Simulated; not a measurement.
All-electron atom: the promethium ion Pm3+ in [Xe] 4f4 (the NIST ground configuration). All-electron calculation, Dirac Kohn-Sham, BP86, spin-unpolarised, spherical densities, finite nucleus; open shells fill j = l - 1/2 first; Fermi nuclear charge, rms radius 4.962 fm. Program: a radial shooting solver on a logarithmic mesh with Libxc functionals.

Radial electron density D(r) = 4 pi r^2 rho(r):

r (bohr),D(r) (e/bohr)
0.000825,2.482
0.001092,3.969
0.001444,6.280
0.001896,9.675
0.002508,14.82
0.003319,22.17
0.004391,32.11
0.005764,44.22
0.007626,58.27
0.01009,71.59
0.01335,80.62
0.01752,82.28
0.02319,77.27
0.03068,72.60
0.04059,78.47
0.05328,95.01
0.0705,106.4
0.09328,95.98
0.1234,79.95
0.162,85.68
0.2143,91.93
0.2836,63.66
0.3753,36.99
0.4965,41.27
0.6517,38.45
0.8623,21.08
1.141,11.78
1.51,8.230
1.982,3.969
2.622,0.9489
3.469,0.09720
4.59,0.003735

D(r) has 4 maxima, at r = 0.0162, 0.0716, 0.199, 0.551 bohr, and minima at 0.0312, 0.132, 0.400 bohr, inside which lie 2.01, 11.17, 29.15 electrons.

The calculation behind this took 0.15 s on one thread (processor not recorded).
